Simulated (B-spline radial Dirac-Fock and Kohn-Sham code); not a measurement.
Model: Dirac-Fock ΔSCF + Breit + QED. Program: a radial finite-basis atomic code. Free neutral atoms.

**Question.** Order these X-ray lines by photon energy, lowest first.
A. Hf Lβ6
B. Se Kα2
C. Rn Lα1
D. Bi Lα2
E. Os Lγ3
F. Ce Lγ5

**Answer.** F (5865.0 eV), A (9017.9 eV), D (10729.4 eV), B (11180.4 eV), C (11724.6 eV), E (12499.7 eV).

Values without a named source are computed, but for edge energies of neutral atoms, which are taken from tables.
